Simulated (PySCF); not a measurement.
A side-by-side comparison of computed properties.

First species: C4H9NOSi2.
SMILES: `C#C[Si@@H](C)NC(=O)[SiH3]`

Second species: C6H8F2.
SMILES: `C(=C(C)C)/C(F)=C/F`

Levels: B3LYP/def2-SVPD for dipole moment, HOMO energy, LUMO energy, HOMO–LUMO gap, static isotropic polarisability and electronic spatial extent ⟨r²⟩ about the centre of nuclear charge; TDDFT B3LYP/def2-SVPD for lowest singlet excitation; TDA B3LYP/def2-SVPD for lowest triplet excitation (Tamm–Dancoff); GFN2-xTB for rotational constant A and rotational constant C. Geometries: GFN2-xTB. All species are isolated and taken at one optimised geometry, non-relativistic unless stated. Electronic properties by PySCF.

The conformers computed, where there is a choice (atom-mapped SMILES and torsion angles):
- `[CH:1]#[C:2][Si@@H:3]([CH3:4])[NH:5][C:6](=[O:7])[SiH3:8]`: C2–Si3–N5–C6 175°, Si3–N5–C6–O7 0°
- `[CH3:1][C:2]([CH3:3])=[CH:4]/[C:5]([F:6])=[CH:7]/[F:8]`: C2–C4–C5–F6 3°

Values for the first species:

* Dipole moment: 2.93 D
* HOMO energy: -7.06 eV
* LUMO energy: -0.92 eV
* HOMO–LUMO gap: 6.14 eV
* Lowest singlet excitation: 4.67 eV
* Lowest triplet excitation (Tamm–Dancoff): 4.12 eV
* Static isotropic polarisability: 111.1 au
* Electronic spatial extent ⟨r²⟩ about the centre of nuclear charge: 1860 bohr²
* Rotational constant A: 2.579 GHz
* Rotational constant C: 0.609 GHz

Question: Estimate the same properties for the second species, and the change in each.

Answer: 
```tsv
property	first	second	second less first
dipole moment	2.93 D	2.89 D	-0.04 D
HOMO energy	-7.06 eV	-6.21 eV	+0.85 eV
LUMO energy	-0.92 eV	-0.97 eV	-0.05 eV
HOMO–LUMO gap	6.14 eV	5.24 eV	-0.90 eV
lowest singlet excitation	4.67 eV	5.38 eV	+0.71 eV
lowest triplet excitation (Tamm–Dancoff)	4.12 eV	3.07 eV	-1.05 eV
static isotropic polarisability	111.1 au	82.5 au	-28.6 au
electronic spatial extent ⟨r²⟩ about the centre of nuclear charge	1860 bohr²	1272 bohr²	-588 bohr²
rotational constant A	2.579 GHz	4.981 GHz	+2.402 GHz
rotational constant C	0.609 GHz	0.859 GHz	+0.250 GHz
```

On the first: S1 lies 1.47 eV below the HOMO–LUMO gap; its leading configuration is HOMO→LUMO, weight 0.95. No computed singlet falls in the visible range (750 to 380 nm, 1.65 to 3.26 eV); S1 lies 1.41 eV above its blue end.

On the second: In atomic units the dipole is 1.14 e·bohr (1 au = 2.5417 D). No computed singlet falls in the visible range (750 to 380 nm, 1.65 to 3.26 eV); S1 lies 2.12 eV above its blue end.

Of two timed runs behind this (TDDFT B3LYP/def2-SVPD; inputs of 16 to 17 atoms), the shorter needed 84 s of wall time and the longer 1.7 min, on one thread of Arm Neoverse N1. The hosts were shared, so the times are rough.
